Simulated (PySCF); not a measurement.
Species: Au(SPMe3)(SiH3), C₃H₁₂AuPSSi (singlet state).
SMILES: `C[P+](C)(C)[S-]->[Au][SiH3]`

Computed with PySCF, PBE0-D3(BJ)/def2-SVP geometry optimisation, gas phase, def2 core potentials past Kr.

Masses are those of the commonest isotopes; rigid-rotor values at the optimised geometry. 

(1) What are A, B and C (cm⁻¹)?

(2) What kind of rotor is it?

(3) Is it planar, by Δ = Ic − Ia − Ib?

(4) Which types of transition are allowed, and where do some lines up to J = 3 fall?

Results:

(1) Ia = 243.19, Ib = 1125.68, Ic = 1219.67 u·Å²; 505379 MHz·u·Å²/I gives 2078, 449.0 and 414.4 MHz, that is A = 0.06932, B = 0.01498, C = 0.01382 cm⁻¹.

(2) A near-prolate asymmetric top. Ray's parameter κ = (2B − A − C)/(A − C) = -0.958; −1 is the prolate and +1 the oblate limit.

(3) Not planar: Δ = Ic − Ia − Ib = -149.20 u·Å². For a rigid frame Δ = −2 Σ m c², so Σ m c² = 74.60 u·Å² lies off the ab plane: 24.06 from hydrogen and 50.55 from heavier atoms. The atom farthest from that plane is 2.36 Å away.

(4) The dipole components are |μa| = 8.85 D, |μb| = 2.43 D, |μc| = 0.00 D. The squared components, which scale the intensities, stand as 1.00 : 0.08 : 0.00 (a : b : c). Some lines, for components of 0.1 D or more:

| type | branch | J(Ka,Kc) | MHz | lower level (cm⁻¹) |
| --- | --- | --- | --- | --- |
| a | R | 1(0,1) ← 0(0,0) | 863 | 0.000 |
| b | R | 3(0,3) ← 2(1,2) | 993 | 0.140 |
| b | Q | 1(1,0) ← 1(0,1) | 1664 | 0.029 |
| a | R | 2(1,2) ← 1(1,1) | 1692 | 0.083 |
| b | Q | 2(1,1) ← 2(0,2) | 1699 | 0.086 |
| a | R | 2(0,2) ← 1(0,1) | 1726 | 0.029 |
| b | Q | 3(1,2) ← 3(0,3) | 1753 | 0.173 |
| a | R | 2(1,1) ← 1(1,0) | 1761 | 0.084 |
| b | R | 1(1,1) ← 0(0,0) | 2492 | 0.000 |
| a | R | 3(0,3) ← 2(0,2) | 2588 | 0.086 |
| a | R | 3(2,2) ← 2(2,1) | 2590 | 0.306 |
| a | R | 3(2,1) ← 2(2,0) | 2592 | 0.306 |
| a | R | 3(1,2) ← 2(1,1) | 2641 | 0.143 |
| b | R | 2(1,2) ← 1(0,1) | 3321 | 0.029 |
| b | R | 3(1,3) ← 2(0,2) | 4133 | 0.086 |
| b | Q | 3(2,1) ← 3(1,2) | 4839 | 0.231 |
| b | Q | 2(2,0) ← 2(1,1) | 4888 | 0.143 |
| b | Q | 2(2,1) ← 2(1,2) | 4991 | 0.140 |
| b | Q | 3(2,2) ← 3(1,3) | 5043 | 0.224 |
| b | R | 2(2,1) ← 1(1,0) | 6649 | 0.084 |
| b | R | 2(2,0) ← 1(1,1) | 6684 | 0.083 |
| b | R | 3(2,2) ← 2(1,1) | 7477 | 0.143 |
| b | R | 3(2,1) ← 2(1,2) | 7584 | 0.140 |
| b | Q | 3(3,0) ← 3(2,1) | 8230 | 0.393 |
| b | Q | 3(3,1) ← 3(2,2) | 8232 | 0.392 |
| b | R | 3(3,1) ← 2(2,0) | 10822 | 0.306 |
| b | R | 3(3,0) ← 2(2,1) | 10822 | 0.306 |

PBE0-D3(BJ)/def2-SVP frequencies: not computed here. Zero-point vibration and centrifugal distortion are left out. A rigid rotor knows nothing of internal rotation, which can split or shift real lines.

Timing: the PBE0-D3(BJ)/def2-SVP geometry optimisation behind this (19 atoms in its input) needed 2.6 min of wall time on one thread of Arm Neoverse V2, with a peak memory of 0.88 GiB. The host was shared, so the time is rough.
